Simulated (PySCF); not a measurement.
## Steps of a relaxation of Eu(NCS)2

Eu(NCS)2 (singlet in the valence; each metal's 4f electrons, 7 of them, lie in its core potential, out of spins and levels). PySCF 2.14.0, RKS PBE0, Eu lcecp-0-SVP with ECP53, N def2-SVP, C def2-SVP, S def2-SVP; non-relativistic Hamiltonian with scalar-relativistic core potentials where named; density fitting; no spin-orbit coupling. Origin of the start: template. Columns: position (Å) and force (eV/Å). Energies are counted from the last step; some of the 5 steps are shown. Forces carry noise of the integration grid, about 0.01 to 0.03 eV/Å.

Run from Python with OMP_NUM_THREADS=2. Where DIIS fails, smearing, a level shift and second-order steps follow.
It took 45 s on 2 threads of AMD EPYC 7R43 64-Core Processor (Zen 3) (shared host), from the converged density of the start.

```xyz
7
step 0  E = 0.267 eV
Eu    0.0000    0.0000   -0.7586     0.00    0.00    1.23
N     2.2962    0.0000    0.2690    -1.70    0.00   -0.86
C     3.3824    0.0000    0.7551     1.01    0.00    0.49
S     4.8519    0.0000    1.4128    -0.51    0.00   -0.24
N    -2.2962    0.0000    0.2690     1.70    0.00   -0.86
C    -3.3824    0.0000    0.7551    -1.01    0.00    0.49
S    -4.8519    0.0000    1.4128     0.51    0.00   -0.24
```

```xyz
7
step 1  E = 0.113 eV
Eu    0.0000    0.0000   -0.7057     0.00    0.00    0.86
N     2.2511    0.0000    0.2675    -0.02    0.00   -0.08
C     3.3559    0.0000    0.7524    -0.80    0.00   -0.33
S     4.8168    0.0000    1.3907    -0.03    0.00   -0.02
N    -2.2511    0.0000    0.2675     0.02    0.00   -0.08
C    -3.3559    0.0000    0.7524     0.80    0.00   -0.33
S    -4.8168    0.0000    1.3907     0.03    0.00   -0.02
```

```xyz
7
step 3  E = 0.000 eV
Eu    0.0000    0.0000   -0.6083     0.00    0.00    0.01
N     2.1823    0.0000    0.2697     0.03    0.00    0.01
C     3.2861    0.0000    0.7390    -0.01    0.00    0.00
S     4.7562    0.0000    1.3532    -0.03    0.00   -0.01
N    -2.1823    0.0000    0.2697    -0.03    0.00    0.01
C    -3.2861    0.0000    0.7390     0.01    0.00    0.00
S    -4.7562    0.0000    1.3532     0.03    0.00   -0.01
```

**Question.** Where does the relaxation end?

**Answer.** It converges at step 4 in C2v:
```xyz
7
step 4  E = 0
Eu    0.0000    0.0000   -0.6084
N     2.1820    0.0000    0.2694
C     3.2851    0.0000    0.7391
S     4.7543    0.0000    1.3534
N    -2.1820    0.0000    0.2694
C    -3.2851    0.0000    0.7391
S    -4.7543    0.0000    1.3534
```

**Question.** How did the contacts change?

**Answer.** 
| contact | start (Å) | end (Å) |
| --- | --- | --- |
| Eu1–N2 (NCS) | 2.516 | 2.352 |
| Eu1–N5 (NCS) | 2.516 | 2.352 |


An lcecp potential fixes the number of 4f electrons, so in runs with it no electron can move into or out of that shell.
